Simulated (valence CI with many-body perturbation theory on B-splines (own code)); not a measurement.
**Which ion has this spectrum?**

A relativistic CI+MBPT calculation for an atom or ion with 31 electrons gives these levels (eV):

```
  J  Parity       E     g
1/2     odd    0.00  0.65
1/2    even  135.33  2.10
3/2     odd  248.37  1.33
3/2    even  365.62  1.64
5/2    even  376.81  1.34
3/2    even  391.88  1.00
1/2    even  394.28  1.28
3/2    even  461.30  0.80
5/2    even  510.68  1.20
3/2     odd  526.46  1.32
3/2     odd  568.07  0.51
5/2     odd  578.43  1.02
1/2     odd  595.06  0.41
3/2     odd  597.74  1.27
```

The energies are calculated, and their last digits are not significant.

**Question.** Which is it?
A. Ra57+
B. At54+
C. Rn55+
D. Fr56+

**Answer.** A. Ra57+, ground level (4s^2 4p1/2) J=1/2.

Timing: the run behind this took 86 s (wall time) on one thread of Arm Neoverse V2. The host was shared with other jobs, which can slow a run.
